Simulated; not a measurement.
Enthalpy of formation at 298 K: 12 cases among radicals of silicon compounds with O, N or halogens, in kcal/mol, species as SMILES. Conventions: spin-orbit terms left out; no dispersion term unless named; 6-31G* and kin with 6d, 5d where marked; non-relativistic; valence correlation only; UHF or UKS for open shells. CBS marks a two-point X^-3 extrapolation of the correlation energy; Hartree-Fock from the larger set. Ab initio and DFT rows: single points at B3LYP-D3(BJ) geometries, with unscaled harmonic terms from B3LYP/6-31G* at its own minima, enthalpies of formation by atomisation with measured atoms.

Coupled cluster is a level with limits of its own, used here on species with T1 under 0.025 (0.045 for open shells) and stable references: CCSD(T)/CBS(cc-pV(T+d)Z,cc-pV(Q+d)Z).

| species | atoms | coupled cluster | difference of HF/3-21G | difference of PBE/def2-SVP | difference of B3LYP/STO-3G | difference of PBE0/6-31G* | difference of MP2/STO-3G | difference of PBE0/def2-TZVPD | difference of wB97X-V/def2-TZVPD |
|---|---|---|---|---|---|---|---|---|---|
| [SiH2][Si](Cl)(Cl)Cl | 7 | -78.4 | 230.1 | 8.7 | -103.3 | 21.4 | -15.1 | 7.4 | -1.4 |
| F[SiH](F)[SiH]F | 7 | -228.9 | 256.7 | 13.1 | -7.8 | 26.9 | 139.2 | 17.5 | 2.5 |
| [SiH2]O[SiH](Cl)Cl | 8 | -138.6 | 269.8 | 18.5 | -76.5 | 34.8 | 49.7 | 16.3 | 0.8 |
| [NH][Si](N)(O)O | 10 | -146.3 | 398.8 | 6.7 | 37.1 | 47.5 | 256.5 | 16.1 | 0.9 |
| [NH][Si](N)(N)Cl | 10 | -51.1 | 368.5 | 0.2 | -29.2 | 34.0 | 174.7 | 7.2 | -5.5 |
| N[Si](N)(N)[O] | 11 | -79.7 | 407.9 | -5.9 | -8.3 | 37.4 | 231.2 | 8.5 | -5.3 |
| N[Si](N)C | 11 | -9.8 | 335.3 | -3.7 | -115.7 | 23.3 | 88.2 | 4.0 | -3.9 |
| [NH][SiH2]O[SiH2]N | 12 | -79.2 | 400.5 | 18.9 | -100.0 | 46.5 | 127.5 | 20.4 | -4.1 |
| [Si](C)(O)(C)[O] | 12 | -117.8 | 348.8 | -4.2 | -136.3 | 20.7 | 66.4 | 9.4 | 0.2 |
| [SiH2][Si]([SiH3])([SiH3])O | 14 | -10.0 | 376.9 | 25.7 | -304.0 | 37.0 | -98.1 | 23.1 | -5.1 |
| C[Si](C)([NH])N | 14 | -8.2 | 403.8 | -6.1 | -190.4 | 20.2 | 49.6 | 4.4 | -5.4 |
| C[Si](N)(N)[CH2] | 14 | -19.1 | 406.6 | -3.3 | -166.7 | 24.8 | 76.6 | 6.0 | -3.3 |

```csv
level,cases,mean signed difference,mean absolute difference,median absolute difference,largest absolute difference
HF/3-21G,12,350.31,350.31,372.70,407.9
PBE/def2-SVP,12,5.72,9.58,6.40,25.7
B3LYP/STO-3G,12,-100.09,106.28,101.65,304.0
PBE0/6-31G*,12,31.21,31.21,30.45,47.5
MP2/STO-3G,12,95.53,114.40,93.15,256.5
PBE0/def2-TZVPD,12,11.69,11.69,8.95,23.1
wB97X-V/def2-TZVPD,12,-2.47,3.20,3.60,5.5
```

HF/3-21G lies above in 12 of 12 cases and within 2 kcal/mol in 0; mean signed difference 350.31 kcal/mol, mean absolute 350.31 kcal/mol (323.87 over the 7 cases of up to 11 atoms, 387.32 over the larger). These figures hold for the species listed. A straight line through its differences against the number of atoms has a slope of 20.76 kcal/mol an atom.

How the rows were picked: cases drawn at random among the computed members of the class with clean coupled-cluster diagnostics. The batch they came from held 74 cases of this property in the class: 0 with a tabulated value, 70 with clean coupled cluster alone, 4 with neither, which enter no statistics. The levels are drawn from those run on every case listed, the commonest habits more often. No case is left out for the size of its miss. Left out are saddle points of the reference geometry, anions that the best level run finds unbound, excited spin states, species near biochemistry, 298 K rows of species without real B3LYP wavenumbers, cases with under five habitual levels, runs that failed or that the program found above a lower state of the same kind, table entries that another table contradicts, and a share of species set aside by lot.
